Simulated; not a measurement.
Trend from Hf3+ to Rn3+: ionisation energy by Delta-SCF between NIST ground configurations, and size. All-electron calculation, Dirac Kohn-Sham, PBE, spin-unpolarised, spherical densities, finite nucleus; open shells are shared between the two j in proportion to 2j + 1; Fermi nuclear charge, rms radius of each element as measured or else 0.836 A^(1/3) + 0.57 fm. Program: a radial shooting solver on a logarithmic mesh with Libxc functionals.

| species | configuration | IE (eV) | NIST (eV) | kind | -e(HOMO) (eV) | outermost | <r> outermost (bohr) |
|---|---|---|---|---|---|---|---|
| Hf3+ | [Xe] 4f14 5d1 | 32.829 | 33.37 | semi-emp. | 26.826 (5d5/2) | 5d5/2 | 1.96 |
| Ta3+ | [Xe] 4f14 5d2 | 35.018 | 35 | theory | 28.778 (5d5/2) | 5d5/2 | 1.86 |
| W3+ | [Xe] 4f14 5d3 | 37.187 | 38.2 | semi-emp. | 30.702 (5d5/2) | 5d5/2 | 1.78 |
| Re3+ | [Xe] 4f14 5d4 | 39.334 | 39 | theory | 32.594 (5d5/2) | 5d5/2 | 1.70 |
| Os3+ | [Xe] 4f14 5d5 | 41.456 | 41 | theory | 34.453 (5d5/2) | 5d5/2 | 1.63 |
| Ir3+ | [Xe] 4f14 5d6 | 43.555 | 40 | theory | 36.283 (5d5/2) | 5d5/2 | 1.56 |
| Pt3+ | [Xe] 4f14 5d7 | 45.633 | 43 | theory | 38.088 (5d5/2) | 5d5/2 | 1.51 |
| Au3+ | [Xe] 4f14 5d8 | 47.695 | 45 | theory | 39.870 (5d5/2) | 5d5/2 | 1.45 |
| Hg3+ | [Xe] 4f14 5d9 | 49.742 | 48.6 | exp. | 41.634 (5d5/2) | 5d5/2 | 1.41 |
| Tl3+ | [Xe] 4f14 5d10 | 51.778 | 51.14 | exp. | 43.381 (5d5/2) | 5d5/2 | 1.36 |
| Pb3+ | [Xe] 4f14 5d10 6s1 | 42.674 | 42.333 | exp. | 37.452 (6s1/2) | 6s1/2 | 2.10 |
| Bi3+ | [Hg] | 45.372 | 45.4 | exp. | 39.954 (6s1/2) | 6s1/2 | 2.02 |
| Po3+ | [Hg] 6p1 | 34.887 | 36 | theory | 29.015 (6p3/2) | 6p3/2 | 2.43 |
| At3+ | [Hg] 6p2 | 37.428 | 39.650 | semi-emp. | 31.172 (6p3/2) | 6p3/2 | 2.32 |
| Rn3+ | [Hg] 6p3 | 39.932 | 37 | theory | 33.273 (6p3/2) | 6p3/2 | 2.22 |

Reference values: NIST Atomic Spectra Database (exp. = measured, semi-emp. = semi-empirical, theory = theoretical value adopted there). Spin polarisation and multiplet splitting are left out, so open shells lie too high by an amount that depends on their filling. Sharing an open shell by 2j + 1 raises it above the true ground level by a part of the spin-orbit splitting, which enters the differences from NIST.

Beside tabulated values, note that spin-unpolarised runs miss the spin-polarisation part of the exchange energy of open shells.

Run times: 30 timed runs behind this took 0.16 to 0.19 s of wall time each (median 0.18 s), on one thread (processor not recorded).
